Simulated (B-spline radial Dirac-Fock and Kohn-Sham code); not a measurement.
**Rn⁵⁺: input and output of one calculation**

ΔSCF core binding energies without Breit or QED terms, calculated with a radial atomic solver. Keys: rel is the Hamiltonian (dirac, or spin-free x2c and nr, where L3 and M5 stand for the whole 2p and 3d shells), method is hf or an exchange,correlation pair (spin-unpolarised, also for the hole states), nuc the nuclear model, radius_factor scales its radius, rmax is the box in bohr, h the logarithmic mesh step, order the B-spline order, points the quadrature points per cell, c_factor scales the speed of light, and damp, ndamp, maxit and tol steer the iteration. The run stops when the commutator error falls below 10·tol·max(1, Z/10), or the numerical noise floor, and the energy has settled to about 1e-8 Ha; the virial ratio is −V/T.

Input (task.json):

```json
{"items": [{"Z": 86, "q": 5, "cfg": [[1, 0, 2], [2, 0, 2], [2, 1, 6], [3, 0, 2], [3, 1, 6], [3, 2, 10], [4, 0, 2], [4, 1, 6], [4, 2, 10], [4, 3, 14], [5, 0, 2], [5, 1, 6], [5, 2, 10], [6, 0, 2], [6, 1, 1]], "A": 222, "rrms": 5.6915, "do": "settings", "holes": ["K", "L3", "M5"],
  "settings": [{"rel": "dirac", "method": "wc,pbe", "nuc": "fermi", "radius_factor": 1.0, "rmax": 45.0, "h": 0.3, "order": 8, "points": 10, "c_factor": 1.0, "maxit": 60, "damp": 0.5, "ndamp": 3, "tol": 1e-08}]}]}
```

Command: `python xray2_run.py task.json out`

Ground-state iterations:

```
iter   energy (Ha)        error
   1   -23599.37286593  3.22e+00
   2   -23603.54394101  3.54e-01
   3   -23604.83275686  7.97e-02
   4   -23604.90653059  2.49e-02
   5   -23604.91282106  9.82e-03
   6   -23604.91409691  1.28e-03
   7   -23604.91410881  2.91e-04
   8   -23604.91410999  1.52e-05
   9   -23604.91410999  9.52e-07
  10   -23604.91410999  1.88e-08
```

The ground state converged in 10 iterations, with total energy -23604.91411 Ha, virial ratio 1.84420 and highest orbital energy -53.84 eV. ΔSCF binding energies: K (1s) 99101.1 eV, L3 (2p3/2) 14673.8 eV, M5 (3d5/2) 2934.4 eV.
